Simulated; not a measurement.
System: 1,1,1-trifluoroethane, C$_{2}$H$_{3}$F$_{3}$, net charge 0, singlet state. SMILES: CC(F)(F)F

Atoms: C1, C2, F3, F4, F5, H6, H7, H8. Bonds: C1-C2, C1-H6, C1-H7, C1-H8, C2-F3, C2-F4, C2-F5.

Optimised bond lengths (Å) and angles (degrees) at several levels: HF/def2-TZVP with the program; SVWN5/def2-TZVP with the program; PBE0/def2-TZVP with the program.

| coordinate | HF/def2-TZVP | SVWN5/def2-TZVP | PBE0/def2-TZVP |
|---|---|---|---|
| C1-C2 | 1.500 | 1.485 | 1.497 |
| C1-H6 | 1.081 | 1.099 | 1.089 |
| C2-F3 | 1.319 | 1.342 | 1.341 |
| C2-C1-H6 | 109.2 | 109.4 | 109.3 |
| H6-C1-H7 | 109.7 | 109.6 | 109.6 |
| C1-C2-F3 | 111.7 | 111.8 | 111.8 |
| F3-C2-F4 | 107.1 | 107.0 | 107.1 |
